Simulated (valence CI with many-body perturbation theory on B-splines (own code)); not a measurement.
Values are calculated unless marked as measured or tabulated.
**Sensitivity of CI+MBPT for Lr38+**

Level of theory: valence CI with perturbative core correlation (CI+MBPT): five valence electrons over a frozen Dirac-Fock core [Kr] 4d10 4f14, radial functions for each j: 6 s, 6 p, 5 d, 3 f, 1 g, with the one-electron correlation potential Σ1 (screened to all orders), the two-electron term Σ2, the three-electron term Σ3, Breit, model QED; selected single and double excitations, second order for the rest, scaled by the run's own slope (own B-spline code, finite nucleus).

No measured spectrum was set against this ion. As an estimate, large intervals hold to a few tenths of a per cent, small ones and those within an open d or f shell to about a per cent. The list stops below the first excitations out of the core.

The reference run has the lowest level (5s^2 5p1/2^2 5p3/2) J=3/2 and an ionisation energy of 1397.94 eV. Its largest variational space holds 10000 state functions.

Levels are named by their leading jj configuration (3d3/2^4 stands for four electrons in 3d with j = 3/2), which in mixed levels can hold well under half, so a name can repeat and another be missing.

Changed runs:
A. size limit of the variational space 10000 → 3000
B. box radius (bohr) 3.8289 → 5.34; screening of Σ1 on → off
C. orbitals per symmetry with explicit Σ2 and valence Breit (the others get mean screening factors) 5 → 3
D. size limit of the variational space 10000 → 300; second order for the rest on → off (bad on purpose)

Excitation energies of the reference run in cm⁻¹, and shifts in cm⁻¹:

```tsv
Level	Reference	A	B	C	D
(5s^2 5p1/2^2 5d3/2) J=3/2	1126970	-0.4	+372	+43	+547
(5s^2 5p1/2 5p3/2^2) J=3/2	1173480	-0.2	+1028	+64	+243
(5s^2 5p1/2 5p3/2^2) J=5/2	1205430	-1.0	+1026	+79	+912
(5s^2 5p1/2 5p3/2^2) J=1/2	1247860	+0.3	+1029	+109	-538
(5s^2 5p1/2^2 5d5/2) J=5/2	1381650	-1.4	+535	+68	+1229
(5s 5p1/2^2 5p3/2^2) J=5/2	1912100	-1.3	+1037	+59	+1981
(5s 5p1/2^2 5p3/2^2) J=1/2	2003440	-1.2	+1048	+102	+371
(5s 5p1/2^2 5p3/2^2) J=3/2	2011010	-4.4	+1054	+83	+1517
Ionisation energy (eV)	1397.94	+0.00039	+0.21	+0.033	-0.30
```

Run times: 5 timed runs behind this took 69 to 85 s of wall time each (median 73 s), on one thread of Arm Neoverse V1. The hosts were shared with other jobs, which can slow a run.
